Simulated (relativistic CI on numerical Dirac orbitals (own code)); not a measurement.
**Pu43+: q coefficients**

These numbers are calculated, not measured: Dirac-Coulomb-Breit CI, separate exchange-only KLI orbitals for each configuration, derivatives by finite differences, unscaled Slater integrals, QED left out (own radial code, finite nucleus).

CI space (outside the closed core [Ar] 3d10 4p6 4d10): 4s2 4f5, 4s2 4f4 5s, 4s2 4f3 5s2, 4s 4f4 5s2, 4f5 5s2. Levels of other configurations are missing.

With x = (α/α₀)² − 1 an excitation energy changes as ω = ω₀ + qx; K = 2q/ω₀ is the relative enhancement. Terms are leading LS components, so labels can repeat.

Lowest level 4s2 4f5 4G°_5/2.

| Level | ω₀ (cm⁻¹) | q (cm⁻¹) | K |
| --- | --- | --- | --- |
| 4s2 4f5 6H°_7/2 | 90756.0 | 117000 | 2.58 |
| 4s2 4f5 6H°_5/2 | 103921.1 | 112600 | 2.17 |
| 4s2 4f5 6F°_3/2 | 110631.5 | 113500 | 2.05 |
| 4s2 4f5 6F°_1/2 | 123619.0 | 121700 | 1.97 |
| 4s2 4f5 6H°_9/2 | 132718.8 | 133400 | 2.01 |
| 4s2 4f5 2L°_15/2 | 133743.0 | 104300 | 1.56 |
| 4s2 4f5 4I°_11/2 | 147249.6 | 124200 | 1.69 |
| 4s2 4f5 4I°_13/2 | 153054.4 | 120100 | 1.57 |
| 4s2 4f5 6F°_7/2 | 157415.9 | 146100 | 1.86 |
| 4s2 4f5 4G°_9/2 | 180005.8 | 144300 | 1.6 |
| 4s2 4f5 6F°_5/2 | 199153.5 | 146100 | 1.47 |
| 4s2 4f5 4G°_11/2 | 204707.0 | 151600 | 1.48 |
| 4s2 4f5 4I°_9/2 | 220225.8 | 208700 | 1.9 |
| 4s2 4f5 6F°_5/2 | 223363.9 | 220200 | 1.97 |
| 4s2 4f5 4P°_3/2 | 224253.4 | 133000 | 1.19 |
| 4s2 4f5 4M°_15/2 | 228143.4 | 226000 | 1.98 |
| 4s2 4f5 6H°_11/2 | 232315.1 | 224300 | 1.93 |
| 4s2 4f5 4F°_3/2 | 232343.4 | 223400 | 1.92 |
| 4s2 4f5 6H°_13/2 | 236818.3 | 232000 | 1.96 |
| 4s2 4f5 2P°_1/2 | 241307.6 | 215000 | 1.78 |
| 4s2 4f5 4M°_17/2 | 244986.0 | 218500 | 1.78 |
| 4s2 4f5 2G°_7/2 | 245904.4 | 199000 | 1.62 |
| 4s2 4f5 4G°_7/2 | 257468.1 | 229600 | 1.78 |

At this charge energies of transitions that change n are usually good to better than 1 %, and those within a shell (Δn = 0) to a few per cent.
